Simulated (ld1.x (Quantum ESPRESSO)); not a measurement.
PBEsol PAW dataset for cobalt (Co), scalar-relativistic all-electron reference.

cobalt (Co), PAW, made with ld1.x (Quantum ESPRESSO) 7.5 (PBEsol, scalar-relativistic). Core [Ar], reference 3d7 4s2 4p0. Waves: 4s (bound): rcut 1.65, rcutus 2.30 bohr; 4s channel at 2.3 Ry: rcut 1.65, rcutus 2.30 bohr; 4p (bound, empty): rcut 1.85, rcutus 2.35 bohr; 4p channel at 0.55 Ry: rcut 1.85, rcutus 2.35 bohr; 3d (bound): rcut 1.20, rcutus 1.50 bohr; 3d channel at 2.55 Ry: rcut 1.20, rcutus 1.50 bohr. Local part: all-electron potential smoothed inside 2.25 bohr (lloc = -2). Core correction: a·sin(br)/r model core inside 1.30 bohr. Augmentation charge: PSQ, inside the norm-conserving radii.

All-electron outer shells of the reference configuration (PBEsol, scalar-relativistic, ld1.x):

| shell | level (eV) | outermost node (bohr) | outermost maximum (bohr) |
| --- | --- | --- | --- |
| 3s | -102.14 | 0.31 | 0.66 |
| 3p | -65.51 | 0.28 | 0.68 |
| 3d | -8.23 | – | 0.66 |
| 4s | -5.49 | 0.96 | 2.32 |
| 4p | -1.25 | 1.05 | 3.21 |

What the tests gave:

```
Cutoffs needed                            : 50 Ry and 80 Ry (the cutoffs (Ry, on a coarse ladder) from which the occupation-weighted sum of valence levels, in a spherical-Bessel basis at the reference potential, stays within 10 and 1 mRy of its value at 400 Ry)
Ghost test                                : no extra level below or beside the all-electron valence levels (s, p, d, f tested) (spherical-Bessel basis up to 400 Ry, 20 bohr box)
Configuration tests                       : 1 of 7 tests not solved or not reliable; not counted: 3d6 4s0 4p0 (solver errors, printed error -476 eV)
Lowest eigenvalue of the overlap operator : 0.20 (d channel)
Density cutoff estimated by the generator : 336 Ry
```

Generation and tests took about 2 s on one core of a shared server CPU.
